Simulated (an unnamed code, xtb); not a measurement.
## Relative energy of two structures of CH7BSn

Structure I: a singlet given by its coordinates. Structure II: a singlet given by its coordinates. Both are isolated molecules in the gas phase, relaxed with BLYP-D3(BJ)/def2-SVP.

I (Å):

```xyz
10

C     0.8029    0.6220   -0.7917
B     0.0042   -0.7350   -0.6475
Sn   -1.3573   -1.0660    1.2433
H     0.3001    1.5127   -0.3650
H     1.8209    0.5497   -0.3551
H     0.9535    0.8233   -1.8785
H     0.4633   -1.8159   -0.9510
H    -1.2709   -0.6686   -0.8554
H    -2.5008    0.2268    1.6707
H    -2.4881   -2.4306    1.1695
```

Close contacts (Å): C1–B2 1.58, B2–Sn3 2.35, C1–H4 1.11, C1–H5 1.11, C1–H6 1.12, B2–H7 1.21, B2–H8 1.29, Sn3–H8 2.14, Sn3–H9 1.78, Sn3–H10 1.77.

II (Å):

```yaml
atoms:
  - { symbol: C, position_ang: [-1.9320, -0.7053, -0.4315] }
  - { symbol: B, position_ang: [1.9285, 0.1719, -0.3015] }
  - { symbol: Sn, position_ang: [0.1683, -1.2100, 0.0604] }
  - { symbol: H, position_ang: [1.2131, 0.7172, 0.6061] }
  - { symbol: H, position_ang: [2.9659, -0.2892, 0.1210] }
  - { symbol: H, position_ang: [1.8428, 0.7219, -1.3778] }
  - { symbol: H, position_ang: [-1.9848, -0.0762, -1.3389] }
  - { symbol: H, position_ang: [-2.4986, -1.6442, -0.5941] }
  - { symbol: H, position_ang: [-2.3844, -0.1714, 0.4278] }
  - { symbol: H, position_ang: [-0.0576, -2.0564, 1.6064] }
```

Close contacts (Å): C1–Sn3 2.22, B2–Sn3 2.27, C1–H7 1.11, C1–H8 1.11, C1–H9 1.11, B2–H4 1.28, B2–H5 1.21, B2–H6 1.21, Sn3–H4 2.26, Sn3–H10 1.78.

Question: Estimate which is lower in electronic energy at CCSD(T)/def2-TZVP, and by roughly how much.

Answer: Too close to call at this level: CCSD(T)/def2-TZVP gives E(II) − E(I) = −0.97 kcal/mol.

The same difference at several levels:

```tsv
level	geometry	E(II) − E(I) (kcal/mol)	departure from the last row (kcal/mol)	job, with rough time for the two
BLYP-D3(BJ)/def2-SVP	BLYP-D3(BJ)/def2-SVP	+2.69	+3.67	optimisation, 2.5 min
HF/def2-TZVP	BLYP-D3(BJ)/def2-SVP	+1.74	+2.71	part of the CCSD(T) run
MP2/def2-TZVP	BLYP-D3(BJ)/def2-SVP	−2.04	−1.07	part of the CCSD(T) run
CCSD(T)/def2-TZVP	BLYP-D3(BJ)/def2-SVP	−0.97		single point, 2.7 min
```

The largest departure from CCSD(T)/def2-TZVP is that of BLYP-D3(BJ)/def2-SVP, 3.67 kcal/mol. Levels run at GFN2-xTB geometries aren't shown.

With harmonic frequencies from BLYP-D3(BJ)/def2-SVP (ideal gas, rigid rotor, one conformer each, 298.15 K, 1 atm): the zero-point term adds +0.35 kcal/mol; ΔH is −0.34 and ΔG −1.08 kcal/mol.

The correlated steps freeze 6 core orbitals; the filled d shell of Sn is correlated, in a basis made for valence electrons. Atoms past krypton carry core potentials in the def2 sets and no spin–orbit term is included. Programs: unnamed code; the last row on 2 threads of AMD EPYC (Zen 3) on a shared host.
